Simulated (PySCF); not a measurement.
Unrelated species, one level of theory. Method used: PySCF, TDDFT B3LYP/def2-SVPD, vertical, gas phase, core orbitals frozen in the response, def2 core potentials past Kr. Geometries: PBE0-D3(BJ)/def2-SVP; one conformer of each isolated species. Triplets are in the Tamm–Dancoff approximation. Atoms past krypton carry core potentials; spin–orbit coupling is left out.

**Question.** Rank by computed S1–T1 gap, lowest first.
A. `C1[C@@H](C=C)[Ge@@H]([CH2]C=1)[C]#C`
B. `[CH](=C)[GeH2][c]1ccccc1`
C. `COBc1cccs1`
D. `N[c-]12->[Hf+]345([Cl])([Cl])([Cl])<-[cH]([cH]->3[cH]->41)[cH]->52`

**Answer.** D (0.35 eV), B (1.19 eV), A (1.40 eV), C (1.59 eV).

| SMILES | S1−T1 (eV) | S1 (eV) | T1 (eV) | S1 mainly | T1 mainly | f(S1) |
| --- | --- | --- | --- | --- | --- | --- |
| N[c-]12->[Hf+]345([Cl])([Cl])([Cl])<-[cH]([cH]->3[cH]->41)[cH]->52 | 0.35 | 3.80 | 3.45 | H→L (98%) | H→L (98%) | 0.004 |
| C=[CH][GeH2][c]1ccccc1 | 1.19 | 5.29 | 4.10 | H-1→L (53%) | H→L (57%) | 0.001 |
| C#[C][Ge@@H]1[CH2]C=C[C@H]1C=C | 1.40 | 5.54 | 4.13 | H→L (85%) | H→L (65%) | 0.138 |
| COBc1cccs1 | 1.59 | 5.05 | 3.46 | H→L (59%) | H→L (94%) | 0.153 |

H and L stand for HOMO and LUMO. For `C=[CH][GeH2][c]1ccccc1` the leading configurations of S1 and T1 differ. Singlets come from full response and triplets from the Tamm–Dancoff approximation.

Timing: 4 timed runs behind this (TDDFT B3LYP/def2-SVPD; inputs of 15 to 19 atoms) took 7.2 to 14 min of wall time each, on one thread of various Arm Neoverse and Intel Xeon processors. The hosts were shared, so the times are rough.
